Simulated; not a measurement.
**Molecular dynamics of CH$_{9}$OPSi$_{2}$**

Input:

```yaml
crystal:
  periodic: [false, false, false]
  atoms:
    - { symbol: C, position_ang: [-1.784784, 0.869777, -0.323375] }
    - { symbol: Si, position_ang: [-0.377513, -0.369352, -0.31121] }
    - { symbol: P, position_ang: [-0.396754, -1.816568, 1.386711] }
    - { symbol: Si, position_ang: [1.680795, 0.595352, -0.488289] }
    - { symbol: O, position_ang: [2.078372, 1.767575, 0.760163] }
    - { symbol: H, position_ang: [-2.671056, 0.510348, -0.859368] }
    - { symbol: H, position_ang: [-2.066627, 1.218573, 0.693761] }
    - { symbol: H, position_ang: [-1.437982, 1.772843, -0.853009] }
    - { symbol: H, position_ang: [-0.524585, -1.098091, -1.48269] }
    - { symbol: H, position_ang: [0.733108, -2.552879, 0.98915] }
    - { symbol: H, position_ang: [-1.267732, -2.577305, 0.612357] }
    - { symbol: H, position_ang: [2.677124, -0.461348, -0.548928] }
    - { symbol: H, position_ang: [1.772434, 1.33626, -1.733661] }
    - { symbol: H, position_ang: [2.184878, 1.156335, 1.598458] }
basis:
  gaussian: { orbitals: STO-3G }
hamiltonian:
  xc: pbe
  dispersion: d4
md:
  timestep: 0.5
  n_steps: 103
  ensemble: nve
  temperature: 300.0
  initial_velocities: maxwell_boltzmann
  seed: 309934
```

Run as:

```bash
$ dft run input.yaml --threads 1 --pin off --max-ram 2048MiB --backend cpu --events-out ev --progress --plain --runs-dir out
```

It goes on from the last frame of an earlier run, with new velocities.

Output, in part (step lines, the closing report, with atoms numbered from 0):

```
md step     0: t =     0.00 fs  T =   300.0 K  F+E_penalty+E_count = -27929.18954214 eV  E_kin = 0.465336 eV  conserved = -27928.72420615 eV  (23 SCF iters)
[... lines left out ...]
Total energy: -27929.11393716 eV, -1026.3760061571 hartree
Atom 0 at    -1.685436     0.871196    -0.233494 Å, force     0.589621    -1.181704     1.115219 eV/Å
Atom 1 at    -0.328918    -0.517191    -0.410052 Å, force    -0.134273     2.719531     1.105199 eV/Å
Atom 2 at    -0.435942    -1.770720     1.398896 Å, force     0.422496    -0.138456     0.864486 eV/Å
Atom 3 at     1.694805     0.691283    -0.508036 Å, force    -0.595827    -0.551972     0.044372 eV/Å
Atom 4 at     2.047418     1.754148     0.829404 Å, force    -0.176662     0.029148    -0.337718 eV/Å
Atom 5 at    -2.657818     0.395113    -0.028834 Å, force    -0.186332    -0.057144    -0.222438 eV/Å
Atom 6 at    -1.484045     1.488252     0.687884 Å, force     0.075161    -0.112142    -1.041331 eV/Å
Atom 7 at    -1.782976     1.471601    -1.142117 Å, force     0.065421     0.466404    -0.073416 eV/Å
Atom 8 at    -0.639097    -1.330505    -1.526075 Å, force    -0.106066    -0.476354    -1.179565 eV/Å
Atom 9 at    -0.049431    -2.842352     0.585276 Å, force     0.247241    -0.711946     0.045562 eV/Å
Atom 10 at    -1.789256    -2.196056     1.345053 Å, force    -0.145777     0.297908    -0.416443 eV/Å
Atom 11 at     2.820320    -0.214888    -0.780379 Å, force    -0.032477     0.002556     0.074008 eV/Å
Atom 12 at     1.637211     1.636250    -1.609326 Å, force    -0.036323     0.019369    -0.169861 eV/Å
Atom 13 at     2.112012     1.130979     1.644328 Å, force     0.013795    -0.305197     0.191926 eV/Å
Dipole moment:    -0.059414    -0.260317    -0.034294 e Å
```

The steps, from the saved trajectory:

| time (fs) | T (K) | potential energy less start (eV) | conserved less start (meV/atom) |
| --- | --- | --- | --- |
| 0 | 300 | 0.000 | 0.00 |
| 1.5 | 303 | -0.004 | 0.03 |
| 3 | 321 | -0.033 | -0.03 |
| 4.5 | 302 | -0.003 | -0.02 |
| 6 | 249 | 0.080 | 0.05 |
| 7.5 | 236 | 0.100 | 0.06 |
| 9 | 270 | 0.047 | -0.01 |
| 10.5 | 281 | 0.029 | -0.04 |
| 12 | 231 | 0.107 | 0.00 |
| 13.5 | 172 | 0.200 | 0.06 |
| 15 | 167 | 0.207 | 0.04 |
| 16.5 | 198 | 0.158 | 0.00 |
| 18 | 221 | 0.123 | 0.00 |
| 19.5 | 226 | 0.114 | 0.02 |
| 21 | 244 | 0.087 | 0.04 |
| 22.5 | 296 | 0.007 | 0.01 |
| 24 | 340 | -0.063 | -0.04 |
| 25.5 | 327 | -0.042 | 0.00 |
| 27 | 305 | -0.007 | 0.05 |
| 28.5 | 318 | -0.028 | -0.02 |
| 30 | 307 | -0.011 | -0.03 |
| 31.5 | 248 | 0.080 | 0.02 |
| 33 | 196 | 0.162 | 0.05 |
| 34.5 | 189 | 0.173 | 0.06 |
| 36 | 237 | 0.098 | 0.03 |
| 37.5 | 296 | 0.006 | -0.05 |
| 39 | 293 | 0.010 | -0.01 |
| 40.5 | 268 | 0.050 | 0.04 |
| 42 | 276 | 0.038 | -0.01 |
| 43.5 | 268 | 0.049 | -0.02 |
| 45 | 226 | 0.115 | 0.03 |
| 46.5 | 208 | 0.144 | 0.05 |
| 48 | 234 | 0.103 | 0.02 |
| 49.5 | 270 | 0.047 | -0.02 |
| 51 | 266 | 0.053 | -0.04 |

All steps were run. The conserved energy stayed within 0.065 meV per atom of its start (net change -0.024 meV per atom), so the integration is sound. A run of 0.051 ps of so small a system gives no equilibrium averages. Limits of this set-up: minimal basis.

The same pairs are bonded in the first frame and the last. Pairs count as bonded within 1.25 times the sum of covalent radii (0.12 Å more for H–H).

Last frame:

```xyz
14
Properties=species:S:1:pos:R:3
C -1.685 0.871 -0.234
Si -0.329 -0.517 -0.410
P -0.436 -1.771 1.399
Si 1.695 0.691 -0.508
O 2.047 1.754 0.829
H -2.658 0.395 -0.029
H -1.484 1.488 0.688
H -1.783 1.472 -1.142
H -0.639 -1.331 -1.526
H -0.049 -2.842 0.585
H -1.789 -2.196 1.345
H 2.820 -0.215 -0.780
H 1.637 1.636 -1.609
H 2.112 1.131 1.644
```

Run time: 9.5 min on 1 thread of Intel(R) Xeon(R) Platinum 8259CL CPU @ 2.50GHz (Skylake/Cascade Lake) (shared host), peak memory 0.12 GiB.
